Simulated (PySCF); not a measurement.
An unknown is described by computed data only.

Formula: C5H11NO.

| Quantity | Value |
| --- | --- |
| NMR, other nuclei | isotropic shieldings of nuclei other than C and H, by class: 209 (1 N), 289 (1 O) ppm [GIAO B97-2/pcSseg-2] |
| Rotational structure | rotational constants A, B, C: 4.889, 2.369, 1.738 GHz [PBE0-D3(BJ)/def2-TZVP] |
| 13C NMR | chemical shifts (computed TMS as zero) by class: 71.3 (2 C), 58.8 (2 C), 49.3 (1 C) ppm [GIAO B97-2/pcSseg-2] |
| 1H NMR | chemical shifts (computed TMS as zero) by class: 3.64 (4 H), 2.21 (3 H), 2.19 (4 H) ppm [GIAO B97-2/pcSseg-2] |
| Dipole | 1.28 D [B97-2/pcSseg-2] |

Electronic properties: PySCF, gas phase, density fitting. Levels stand in brackets. Isolated species at its PBE0-D3(BJ)/def2-TZVP geometry (one conformer only). NMR classes are plain means over equivalent atoms (diastereotopic ones count apart unless rotation or inversion swaps them), as if these changed places fast.

Question: Give a SMILES that accounts for the data.

Answer: Numbering: `[CH3:1][N:2]1[CH2:3][CH2:4][O:5][CH2:6][CH2:7]1`. Its formula, C5H11NO, gives 1 degree of unsaturation: 1 ring and 0 π bonds in the structure found. 5 carbons fall into 3 classes; from least to most shielded: ring sp3 carbon bound to oxygen [C4/C6] (71.3 ppm, 2 C), ring sp3 carbon bound to nitrogen [C3/C7] (58.8 ppm, 2 C), N-methyl carbon [C1] (49.3 ppm). Hydrogen classes from least to most shielded: 4 H on 2 like atoms (sp3 carbon bound to oxygen), C4/C6 (3.64 ppm), 3 H on an N-methyl carbon, C1 (2.21 ppm, a mean of values up to 0.5 ppm apart in this geometry), 4 H on 2 like atoms (sp3 carbon bound to nitrogen), C3/C7 (2.19 ppm). The other shieldings belong to: 209 ppm, tertiary amine nitrogen [N2]; 289 ppm, cyclic ether oxygen [O5]. The optimised geometry has point group Cs and is an asymmetric top. Structure: `CN1CCOCC1`. Computed isomers that give other values at the same levels: `CCC(=O)N(C)C` (13C chemical shifts (computed TMS as zero) by class: 176.2 (1 C), 37.6 (1 C), 34.5 (1 C), 30.6 (1 C), 11.6 (1 C) ppm); `CC(C)(C)NC=O` (13C chemical shifts (computed TMS as zero) by class: 163.3 (1 C), 54.4 (1 C), 30.2 (3 C) ppm); `CCCNC(C)=O` (13C chemical shifts (computed TMS as zero) by class: 173.0 (1 C), 42.1 (1 C), 29.9 (1 C), 23.8 (1 C), 13.2 (1 C) ppm). The assignments are read from this structure; whether some other isomer fits the data as well wasn't checked.

Wall time of the runs with 18 atoms in the input: B97-2/pcSseg-2 NMR shielding (4 runs), 2.5 to 4.3 min each; PBE0-D3(BJ)/def2-TZVP geometry optimisation, 15 min. They ran on 2 threads of Intel Xeon at 2.5 GHz. This isn't a like-for-like benchmark. The hosts were shared with other jobs, which can slow a run.
